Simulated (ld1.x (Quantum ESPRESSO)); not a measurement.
## PBE PAW dataset for Lu, fully relativistic all-electron reference.

| Item | Value |
| --- | --- |
| Element | lutetium |
| Generator | ld1.x (Quantum ESPRESSO) 7.5 |
| Type | PAW |
| Functional | PBE |
| Relativity | fully relativistic |
| Frozen core | [Kr] |
| Valence charge | 35 |
| Reference configuration | 4d10 4f14 5s2 5p6 5d1 6s1.5 6p0 (charge +0.5) |
| Partial waves | 5s (bound): rcut 1.65, rcutus 2.20 bohr; 6s (bound): rcut 1.65, rcutus 2.20 bohr; 5p (bound): rcut 1.85, rcutus 2.05 bohr; 6p (bound, empty): rcut 1.85, rcutus 2.05 bohr; 4d (bound): rcut 0.80, rcutus 1.05 bohr; 5d (bound): rcut 0.80, rcutus 1.05 bohr; 4f (bound): rcut 1.15, rcutus 1.35 bohr; 4f channel at 0.7 Ry: rcut 1.15, rcutus 1.35 bohr |
| Local potential | all-electron potential smoothed inside 1.30 bohr (lloc = -1) |
| Core correction | a·sin(br)/r model core inside 0.70 bohr |
| Augmentation charge | PSQ, inside the norm-conserving radii |

Open shells are filled in proportion to 2j + 1 (rel_dist='average').

All-electron outer shells of the reference configuration (PBE, scalar-relativistic, ld1.x):

```tsv
shell	level (eV)	outermost node (bohr)	outermost maximum (bohr)
4s	-488.88	0.25	0.44
4p	-361.35	0.25	0.47
4d	-195.08	0.23	0.48
5s	-64.23	0.57	1.04
5p	-34.84	0.61	1.19
4f	-12.79	–	0.47
6s	-7.33	1.41	3.00
5d	-4.65	0.68	1.82
6p	-3.57	1.72	4.00
```

(1) Does the generator finish with these settings?

Results:

(1) No. ld1.x (Quantum ESPRESSO) 7.5 stopped with "find_q: problem finding q": no Bessel wave vectors were found for the pseudised augmentation function at its matching radius.

Time and hardware: the run behind this lasted 0.34 s of wall time on one thread (processor not recorded).
